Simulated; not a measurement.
The gradient vanishes at this geometry of [SO2(OH)]− (point group Cs).

```xyz
5

S      0.0895     0.0000    -0.6782
O     -0.1738     0.0000     1.6320
H     -1.1365     0.0000     1.6732
O     -0.3089     0.0000    -2.0958
O      1.5297     0.0000    -0.5311
```
Charge -1, spin multiplicity 1.

### Question
Minimum or saddle, according to PBE0-D3(BJ)/def2-TZVPD, restricted?

### Answer
First-order saddle, 384i cm⁻¹. Vibrational wavenumbers (cm⁻¹): 384i, 166, 233, 382, 456, 535 (the lowest ones). The lowest imaginary mode moves mainly O4, S1, O2. Stepping along it and relaxing lowers the energy by 45.1 kcal/mol: it rearranges (formed S1–O2), and the centre is pyramidal, angles summing to 315°, SMILES [O-][S+]([O-])O (that point against this one: O–S 1.47/1.49/1.73 against 1.45/1.47/2.33 Å; sorted bond angles differing by up to 45°; H–O–S–O torsions 14/102° against 0/180°), and the point group is then C1 (minimum). The finite-difference Hessian keeps the D3 coordination weights fixed.
